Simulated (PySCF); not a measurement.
**Computed properties of NaF, SMILES [F][Na]**

NaF, SMILES [F][Na]. The structure is a stationary point at B3LYP-D3(BJ)/def2-TZVPD. The values are those of a single conformer. All values are computed for the isolated molecule unless a solvent is named; none is compared with measurement here.

**Structure.** The optimised structure has C∞v symmetry. All 1 harmonic modes at B3LYP-D3(BJ)/def2-TZVPD (PySCF) are real, so it is a minimum.

**Vibrations.** The strongest infrared lines (harmonic, unscaled, degenerate partners summed) lie at 528 cm⁻¹ (66 km/mol, F 55 %, Na 45 %). The softest mode is at 528 cm⁻¹ and the zero-point energy is 0.8 kcal/mol.

**Electronic structure.** CAM-B3LYP/def2-TZVPD (PySCF) places the frontier levels at -8.46 and -1.08 eV, a gap of 7.38 eV, and gives a dipole moment of 8.08 D and a mean polarisability of 12.9 bohr³. PBE/def2-TZVPD (PySCF) at the same geometry gives -5.08 and -2.01 eV, so its gap is 4.31 eV narrower. An orbital gap is neither the optical nor the fundamental gap.

**Excitations.** TDDFT-M06-2X/def2-TZVPD (PySCF) has S1 at 4.95 eV (250 nm, f = 0.019, weak); the most intense of the 10 singlets computed lies at 7.31 eV (f = 0.04). Strengths of degenerate partners are summed. T1 (TDA) is at 4.95 eV. TDDFT-PBE/def2-TZVPD (PySCF) puts S1 at 3.09 eV. At TDDFT-M06-2X no vertical singlet excitation falls in the visible range (under 3.1 eV); the PBE value lies right at its edge.

**NMR.** GIAO shifts at B3LYP/pcSseg-2 (PySCF) (non-relativistic, atoms alike by connectivity averaged): ¹⁹F at -277.6 ppm against CFCl3.
